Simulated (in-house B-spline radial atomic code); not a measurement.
Inner levels of tennessine as electrons are removed. A shift is the extra binding of the orbital against the neutral atom ([Rn] 5f14 6d10 7s2 7p1/2(2) 7p3/2(3)). The density at the nucleus is averaged over the nuclear charge. Computed with an all-electron radial atomic-structure program (B-spline basis): Dirac-Hartree-Fock, jj configuration that fills j = l - 1/2 first, finite nuclei.

For ions that NIST doesn't list, the configuration is carried over from the isoelectronic series.

A number in brackets counts the electrons of a j subshell.

```
  ion                    configuration  shift of 2p1/2 (eV)  shift of 3d5/2 (eV)  shift of 2s1/2 (eV)  radius of 2p1/2 (bohr)  radius of 3d5/2 (bohr)  radius of 2s1/2 (bohr)  Σ<r²> (bohr²)  change of density at nucleus (bohr⁻³)
Ts80+                    [Kr] 4d3/2(1)              5658.48              5368.79              5643.11                0.028033                 0.10259                0.036754        0.68829                               -69886.1
Ts81+                [Ar] 3d10 4s2 4p6              5816.41              5507.57              5800.88                0.028028                 0.10245                0.036749        0.63323                               -59579.9
Ts82+  [Ar] 3d10 4s2 4p1/2(2) 4p3/2(3)              5972.37              5638.76               5951.8                0.028022                 0.10234                0.036744        0.57322                               -47537.9
Ts83+  [Ar] 3d10 4s2 4p1/2(2) 4p3/2(2)              6129.38              5770.67              6103.69                0.028016                 0.10223                0.036738        0.51393                               -35372.1
Ts84+  [Ar] 3d10 4s2 4p1/2(2) 4p3/2(1)              6287.43              5903.28              6256.54                 0.02801                 0.10212                0.036733        0.45534                                 -23082
Ts85+           [Ar] 3d10 4s2 4p1/2(2)              6446.53              6036.59              6410.37                0.028004                 0.10201                0.036727        0.39744                               -10667.8
Ts86+           [Ar] 3d10 4s2 4p1/2(1)              6628.37              6189.19              6591.63                   0.028                 0.10185                0.036717        0.35528                               -89174.1
Ts87+                    [Ar] 3d10 4s2              6811.44              6342.61               6774.1                0.027994                 0.10169                0.036706        0.31365                                -169030
Ts88+                    [Ar] 3d10 4s1              6990.74              6491.96              6944.49                0.027986                 0.10155                0.036703        0.27018                                -493036
Ts89+                        [Ar] 3d10              7171.11              6642.01              7115.83                0.027978                  0.1014                0.036699        0.22718                                -821481
Ts90+           [Ar] 3d3/2(4) 3d5/2(5)              7464.01              6870.74              7403.38                0.027973                 0.10094                0.036688         0.2137                                -804784
Ts91+           [Ar] 3d3/2(4) 3d5/2(4)              7759.27              7101.01              7693.15                0.027967                 0.10049                0.036677        0.20047                                -787874
Ts92+           [Ar] 3d3/2(4) 3d5/2(3)              8056.89              7332.85              7985.13                0.027961                 0.10004                0.036665        0.18747                                -770751
Ts93+           [Ar] 3d3/2(4) 3d5/2(2)              8356.86              7566.24              8279.33                0.027954                0.099591                0.036653         0.1747                                -753417
Ts94+           [Ar] 3d3/2(4) 3d5/2(1)               8659.2              7801.19              8575.73                0.027948                0.099149                0.036641        0.16216                                -735867
```

Run times: 16 timed runs behind this needed 0.23 to 2.6 s of wall time each (median 0.37 s), on one thread (processor not recorded).
